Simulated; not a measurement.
Task: U VII, 86 electrons, occupied as [Rn]. All-electron calculation, Dirac Kohn-Sham, LB94 model potential, spin-unpolarised, spherical densities, finite nucleus; Fermi nuclear charge, rms radius 5.8571 fm. Program: a radial shooting solver on a logarithmic mesh with Libxc functionals. Some entries of the table are withheld. Estimate them.

orbital  occ.  eigenvalue (eV)  r(max) (bohr)
1s1/2       2        -116078.2            (1)
2s1/2       2        -21769.71        0.04852
2p1/2       2        -21033.81        0.03456
2p3/2       4        -17179.65        0.04353
3s1/2       2        -5566.802         0.1370
3p1/2       2        -5223.168         0.1267
3p3/2       4        -4336.065         0.1444
3d3/2       4        -3778.051         0.1111
3d5/2       6        -3597.826         0.1158
4s1/2       2        -1481.685         0.3051
4p1/2       2        -1325.682         0.3008
4p3/2       4        -1095.734         0.3356
4d3/2       4        -842.9749         0.3234
4d5/2       6        -800.5635         0.3335
4f5/2       6        -468.9993            (2)
4f7/2       8        -457.8563            (3)
5s1/2       2        -394.4673         0.6318
5p1/2       2        -333.3672         0.6494
5p3/2       4        -277.3689         0.7221
5d3/2       4              (4)         0.7790
5d5/2       6              (5)         0.8021
6s1/2       2        -122.3594          1.305
6p1/2       2        -102.6094            (6)
6p3/2       4         -90.7294            (7)

Result: 
(1) 1s1/2 r(max) (bohr): 0.008124
(2) 4f5/2 r(max) (bohr): 0.2831
(3) 4f7/2 r(max) (bohr): 0.2876
(4) 5d3/2 eigenvalue (eV): -186.5444
(5) 5d5/2 eigenvalue (eV): -178.0605
(6) 6p1/2 r(max) (bohr): 1.404
(7) 6p3/2 r(max) (bohr): 1.569

Timing: the run behind this took 0.36 s on one thread (processor not recorded).
